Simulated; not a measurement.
Born–Oppenheimer molecular dynamics of CH$_{9}$AlN$_{2}$ (13 atoms, charge 0, multiplicity 1). It starts from a rough guess of a transition structure, not a stationary point.

Computed with UKS r2SCAN-D4/STO-3G.

- ensemble: NVE (velocity Verlet)
- time step: 0.5 fs
- steps asked: 150
- starting velocities drawn for: 100 K
- seed: 23004

Frames 0.5 fs apart, positions in Å.

Velocities at 60.0 fs (Å/ps):

```
Al 0.68 -1.44 -3.62
N -13.31 -5.50 -2.84
C -2.67 4.01 -0.87
H 5.38 1.42 -13.33
H -34.44 -12.22 10.87
H 30.35 -33.36 20.94
N 15.08 3.01 10.26
H -11.25 11.80 -12.64
H 15.44 -23.22 13.02
H -14.02 17.67 -10.17
H 20.53 30.10 -18.71
H -15.26 33.80 12.81
H -7.60 -0.61 1.41
```

```xyz
13
Properties=species:S:1:pos:R:3 time_fs=60.0 energy_less_start_eV=-0.791 T=656
Al -0.617 1.304 0.436
N 0.725 -0.071 -0.106
C 1.018 -1.097 0.808
H -1.208 0.652 1.609
H -0.693 2.769 0.276
H -0.173 -0.155 -1.085
N -1.176 0.436 -1.165
H 1.758 0.237 -0.334
H 0.080 -1.561 1.164
H 1.530 -0.748 1.693
H 1.627 -1.896 0.348
H -2.023 -0.244 -1.206
H -1.151 0.980 -2.099
13
Properties=species:S:1:pos:R:3 time_fs=60.5 energy_less_start_eV=-0.743 T=622
Al -0.617 1.304 0.434
N 0.719 -0.074 -0.107
C 1.016 -1.095 0.807
H -1.206 0.652 1.603
H -0.709 2.764 0.281
H -0.158 -0.172 -1.073
N -1.169 0.437 -1.160
H 1.750 0.243 -0.341
H 0.087 -1.572 1.170
H 1.524 -0.739 1.689
H 1.637 -1.881 0.339
H -2.030 -0.225 -1.199
H -1.156 0.979 -2.097
13
Properties=species:S:1:pos:R:3 time_fs=61.0 energy_less_start_eV=-0.721 T=606
Al -0.617 1.303 0.432
N 0.713 -0.075 -0.109
C 1.015 -1.094 0.807
H -1.205 0.652 1.599
H -0.724 2.760 0.286
H -0.143 -0.189 -1.060
N -1.162 0.439 -1.156
H 1.737 0.250 -0.348
H 0.095 -1.584 1.177
H 1.520 -0.730 1.688
H 1.648 -1.867 0.330
H -2.033 -0.204 -1.193
H -1.162 0.977 -2.092
13
Properties=species:S:1:pos:R:3 time_fs=61.5 energy_less_start_eV=-0.721 T=606
Al -0.616 1.301 0.430
N 0.708 -0.076 -0.111
C 1.014 -1.094 0.808
H -1.206 0.651 1.598
H -0.737 2.758 0.290
H -0.128 -0.205 -1.044
N -1.156 0.440 -1.152
H 1.720 0.256 -0.356
H 0.103 -1.597 1.183
H 1.518 -0.720 1.689
H 1.659 -1.853 0.322
H -2.035 -0.180 -1.188
H -1.169 0.973 -2.084
13
Properties=species:S:1:pos:R:3 time_fs=62.0 energy_less_start_eV=-0.731 T=612
Al -0.616 1.300 0.428
N 0.703 -0.076 -0.113
C 1.012 -1.095 0.809
H -1.207 0.650 1.598
H -0.749 2.758 0.294
H -0.114 -0.220 -1.028
N -1.150 0.442 -1.149
H 1.700 0.263 -0.365
H 0.111 -1.609 1.188
H 1.517 -0.709 1.693
H 1.669 -1.840 0.315
H -2.034 -0.154 -1.182
H -1.176 0.968 -2.074
13
Properties=species:S:1:pos:R:3 time_fs=62.5 energy_less_start_eV=-0.731 T=612
Al -0.615 1.298 0.426
N 0.699 -0.076 -0.116
C 1.010 -1.096 0.810
H -1.210 0.648 1.601
H -0.759 2.760 0.297
H -0.102 -0.233 -1.010
N -1.145 0.443 -1.146
H 1.676 0.270 -0.374
H 0.118 -1.621 1.193
H 1.518 -0.698 1.698
H 1.680 -1.828 0.310
H -2.032 -0.126 -1.176
H -1.185 0.963 -2.063
13
Properties=species:S:1:pos:R:3 time_fs=63.0 energy_less_start_eV=-0.710 T=596
Al -0.615 1.297 0.424
N 0.696 -0.074 -0.118
C 1.009 -1.098 0.812
H -1.214 0.646 1.605
H -0.767 2.764 0.300
H -0.091 -0.245 -0.992
N -1.141 0.445 -1.144
H 1.651 0.277 -0.385
H 0.126 -1.633 1.198
H 1.519 -0.688 1.704
H 1.690 -1.816 0.305
H -2.030 -0.098 -1.170
H -1.193 0.958 -2.051
13
Properties=species:S:1:pos:R:3 time_fs=63.5 energy_less_start_eV=-0.660 T=561
Al -0.614 1.295 0.421
N 0.693 -0.072 -0.120
C 1.008 -1.100 0.814
H -1.219 0.643 1.611
H -0.774 2.769 0.303
H -0.082 -0.256 -0.974
N -1.137 0.446 -1.142
H 1.626 0.284 -0.397
H 0.133 -1.645 1.201
H 1.522 -0.678 1.710
H 1.700 -1.805 0.302
H -2.029 -0.071 -1.163
H -1.202 0.955 -2.039
13
Properties=species:S:1:pos:R:3 time_fs=64.0 energy_less_start_eV=-0.589 T=513
Al -0.614 1.293 0.419
N 0.690 -0.070 -0.122
C 1.008 -1.103 0.817
H -1.224 0.640 1.617
H -0.778 2.775 0.305
H -0.075 -0.265 -0.957
N -1.133 0.448 -1.141
H 1.603 0.292 -0.411
H 0.139 -1.658 1.204
H 1.524 -0.668 1.716
H 1.710 -1.795 0.301
H -2.030 -0.045 -1.156
H -1.210 0.953 -2.029
13
Properties=species:S:1:pos:R:3 time_fs=64.5 energy_less_start_eV=-0.517 T=463
Al -0.613 1.291 0.417
N 0.688 -0.067 -0.124
C 1.007 -1.106 0.820
H -1.229 0.637 1.625
H -0.780 2.782 0.307
H -0.071 -0.272 -0.940
N -1.130 0.449 -1.139
H 1.582 0.301 -0.426
H 0.145 -1.669 1.206
H 1.526 -0.660 1.720
H 1.719 -1.786 0.302
H -2.033 -0.020 -1.148
H -1.217 0.953 -2.021
13
Properties=species:S:1:pos:R:3 time_fs=65.0 energy_less_start_eV=-0.465 T=427
Al -0.613 1.289 0.415
N 0.686 -0.064 -0.125
C 1.008 -1.110 0.823
H -1.235 0.635 1.632
H -0.780 2.789 0.309
H -0.070 -0.277 -0.926
N -1.128 0.450 -1.139
H 1.565 0.312 -0.444
H 0.150 -1.681 1.207
H 1.528 -0.654 1.724
H 1.728 -1.778 0.304
H -2.041 0.002 -1.139
H -1.224 0.956 -2.016
13
Properties=species:S:1:pos:R:3 time_fs=65.5 energy_less_start_eV=-0.446 T=414
Al -0.613 1.287 0.412
N 0.684 -0.061 -0.125
C 1.008 -1.114 0.827
H -1.240 0.633 1.639
H -0.778 2.795 0.311
H -0.072 -0.281 -0.914
N -1.126 0.452 -1.138
H 1.554 0.323 -0.465
H 0.154 -1.692 1.207
H 1.528 -0.649 1.725
H 1.736 -1.771 0.308
H -2.051 0.021 -1.129
H -1.230 0.963 -2.014
```

Of the whole run (75 fs, mean temperature of the second half 669 K): The conserved energy stayed within 0.37 meV per atom of its start (net change -0.11 meV per atom), so the integration is sound. The system heated up, since it started high on the potential surface and ran downhill. A run of 0.075 ps of so small a system gives no equilibrium averages. The orbitals stay closed-shell, which can raise the energy where a bond breaks towards radicals; this wasn't checked here. Limits of this set-up: minimal basis.

The run took 15 min on 1 thread of Arm Neoverse V1, with other jobs on the host, peak memory 0.17 GiB.
